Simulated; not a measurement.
All-electron atom: Fr23+ in [Kr] 4d10 4f14 5s2 5p2 (the NIST ground configuration). Calculated with a radial shooting solver on a logarithmic mesh with Libxc functionals: non-relativistic Kohn-Sham, TPSS, spin-polarised, spherical densities, point nucleus; open shells are filled with parallel spins first (spin-orbit coupling, left out, can overturn this in heavy ions); meta-GGA in the generalised Kohn-Sham scheme; relativity is left out, which matters for an element this heavy.

Normalised radial functions P(r) = r R(r), r in bohr:

```
   r/bohr * 4f up (the largest magnitude, 1.69, reaches the edge; | marks zero)
0.0005785 *
 0.000863 *
 0.001277 *
 0.001905 *
  0.00282 *
 0.004207 *
 0.006275 *
 0.009287 *
  0.01385 *
  0.02067 *
  0.03059 *
  0.04563 | *
  0.06753 |    *
   0.1007 |             *
   0.1503 |                             *
   0.2224 |                                                *
   0.3318 |                                                      *
    0.495 |                                       *
   0.7326 |               *
    1.093 |  *
    1.617 *
    2.413 *
```

4f up: eigenvalue -805.98 eV, 0 radial nodes, <r> = 0.379 bohr, 90 % of the charge inside 0.585 bohr.

Cost: the run behind this needed 0.2 s of wall time on one thread (processor not recorded).
